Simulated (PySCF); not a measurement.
Predicted microwave data (PBE0/pcSseg-1 in PySCF (dipole) on a GFN2-xTB geometry, gas phase) for one isomer of C2H12OSSi3:

* Rotational constants: A = 2531, B = 491.8, C = 429.3 MHz
* Dipole components: |μa| = 1.88 D, |μb| = 0.14 D, |μc| = 0.22 D
* Inertial defect: -50.02 u·Å²
* κ: -0.94

Question: Which candidate fits, each taken in the one conformer that was computed?
A. `[OH:1][Si@H:2]([CH2:3][CH2:4][SiH3:5])[SiH2:6][SH:7]` with H–O1–Si2–C3 -55°, O1–Si2–C3–C4 75°, Si2–C3–C4–Si5 -68°, O1–Si2–Si6–S7 175°, Si2–Si6–S7–H 175°
B. `[CH3:1][C@@H:2]([SiH2:3][O:4][SiH3:5])[S:6][SiH3:7]` with C1–C2–Si3–O4 55°, C2–Si3–O4–Si5 20°, C1–C2–S6–Si7 93°
C. `[CH3:1][SiH2:2][CH2:3][SiH2:4][S:5][SiH2:6][OH:7]` with C1–Si2–C3–Si4 -50°, Si2–C3–Si4–S5 -49°, C3–Si4–S5–Si6 -60°, Si4–S5–Si6–O7 -178°, S5–Si6–O7–H 16°
D. `[CH3:1][C@@H:2]([SiH3:3])[S:4][SiH2:5][O:6][SiH3:7]` with C1–C2–S4–Si5 144°, C2–S4–Si5–O6 -36°, S4–Si5–O6–Si7 -36°
E. `[CH3:1][S:2][Si@@H:3]([CH3:4])[SiH2:5][O:6][SiH3:7]` with C1–S2–Si3–C4 54°, S2–Si3–Si5–O6 -176°

Answer: A. It is O[Si@H](CC[SiH3])[SiH2]S, a near-prolate asymmetric top, point group C1. The candidates at the same level (rigid rotor, commonest isotopes):

| SMILES | A (MHz) | B (MHz) | C (MHz) | μa (D) | μb (D) | μc (D) | Δ (u·Å²) | point group | rotor |
| --- | --- | --- | --- | --- | --- | --- | --- | --- | --- |
| C[C@@H]([SiH3])S[SiH2]O[SiH3] | 1526 | 732.2 | 645.2 | 0.80 | 1.48 | 0.21 | -238.06 | C1 | asymmetric top |
| CS[Si@@H](C)[SiH2]O[SiH3] | 2960 | 489.4 | 438.0 | 0.54 | 1.83 | 0.05 | -49.67 | C1 | near-prolate asymmetric top |
| C[C@@H]([SiH2]O[SiH3])S[SiH3] | 2161 | 594.1 | 553.3 | 1.00 | 0.79 | 0.88 | -171.20 | C1 | near-prolate asymmetric top |
| C[SiH2]C[SiH2]S[SiH2]O | 1816 | 617.7 | 566.8 | 1.06 | 0.70 | 0.50 | -204.93 | C1 | near-prolate asymmetric top |
| O[Si@H](CC[SiH3])[SiH2]S | 2531 | 491.8 | 429.3 | 1.88 | 0.14 | 0.22 | -50.02 | C1 | near-prolate asymmetric top |

`C[C@@H]([SiH3])S[SiH2]O[SiH3]` has C 50 % too high; `CS[Si@@H](C)[SiH2]O[SiH3]` has A 17 % too high; `C[C@@H]([SiH2]O[SiH3])S[SiH3]` has C 29 % too high; `C[SiH2]C[SiH2]S[SiH2]O` has C 32 % too high. No structure here is proved a minimum.

Run times: 5 timed runs behind this (PBE0/pcSseg-1 NMR shielding; inputs of 19 atoms) took 29 to 72 s of wall time each (median 52 s), on one thread of various Arm Neoverse and Intel Xeon processors. The hosts were shared with other jobs.
